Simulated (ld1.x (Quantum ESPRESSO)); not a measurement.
astatine: variants of one RRKJ potential

Base potential:

```json
{
 "Element": "At",
 "Generator": "ld1.x (Quantum ESPRESSO) 7.5",
 "Type": "norm-conserving RRKJ (Kleinman–Bylander form)",
 "Functional": "LDA (PZ)",
 "Relativity": "fully relativistic",
 "Frozen core": "[Xe] 4f14",
 "Valence charge": "17",
 "Reference configuration": "5d10 6s1.5 6p5.5",
 "Partial waves": "6p (bound): rc 1.75 bohr; 5d (bound): rc 1.85 bohr; 6s (bound): rc 1.65 bohr",
 "Local potential": "the s channel",
 "Core correction": "none"
}
```

Open shells are filled in proportion to 2j + 1 (rel_dist='average').

Cutoffs, loose and tight: the cutoffs (Ry, on a coarse ladder) from which the occupation-weighted sum of valence levels, in a spherical-Bessel basis at the reference potential, stays within 10 and 1 mRy of its value at 400 Ry. They do not see the model core or the augmentation charge, which bear on the density cutoff. Test errors are all-electron minus pseudo excitation energies from the reference, over the configurations 5d10 6s2 6p5; 5d10 6s2 6p4; 5d10 6s2 6p3; 5d10 6s1 6p6; 5d10 6s2 6p4.5; 5d10 6s2 6p2; 5d10 6s2 6p1. A dash means not determined; rows that change the core or the reference have their own tests.

| change | outcome | cutoff, loose | cutoff, tight | bound ghosts | largest test error (meV) |
| --- | --- | --- | --- | --- | --- |
| base | generated | 50 Ry | 70 Ry | none | +60 |
| wave 5d (bound): rc 1.85 bohr becomes 5d (bound): rc 1.26 bohr | generated | 110 Ry | 180 Ry | none | +60 |
| wave 5d (bound): rc 1.85 bohr becomes 5d (bound): rc 1.78 bohr | generated | 55 Ry | 70 Ry | none | +60 |
| wave 5d (bound): rc 1.85 bohr becomes 5d (bound): rc 2.04 bohr | generated | 45 Ry | 70 Ry | none | +57 |
| wave 5d (bound): rc 1.85 bohr becomes 5d (bound): rc 2.24 bohr | generated | 45 Ry | 70 Ry | none | +46 |

(1) What comes out with this change to the base: wave 5d (bound): rc 1.85 bohr becomes 5d (bound): rc 2.56 bohr?

(2) What comes out with this change to the base: wave 5d (bound): rc 1.85 bohr becomes 5d (bound): rc 1.52 bohr?

(3) What comes out with this change to the base: wave 5d (bound): rc 1.85 bohr becomes 5d (bound): rc 2.70 bohr?

Answers

(1) outcome: generated; cutoff, loose: 40 Ry; cutoff, tight: 70 Ry; bound ghosts: none; largest test error (meV): +13.

(2) outcome: generated; cutoff, loose: 60 Ry; cutoff, tight: 90 Ry; bound ghosts: none; largest test error (meV): +60.

(3) outcome: generated; cutoff, loose: 40 Ry; cutoff, tight: 70 Ry; bound ghosts: none; largest test error (meV): -23.

Reading the sweep of the d radius (base included, trends over the rows without a ghost): The loose cutoff falls from 110 Ry at 1.26 to 40 Ry at 2.7 bohr. A larger radius leaves more room for a smooth pseudo-wave, so fewer plane waves are needed; a smaller one forces it to follow the all-electron wave where it bends sharply. The median size of the test errors (rows with all tests solved) stays near 0.6 meV.

Run times: 8 timed runs behind this took 1.8 to 1.9 s of wall time each (median 1.9 s), on one thread (processor not recorded).
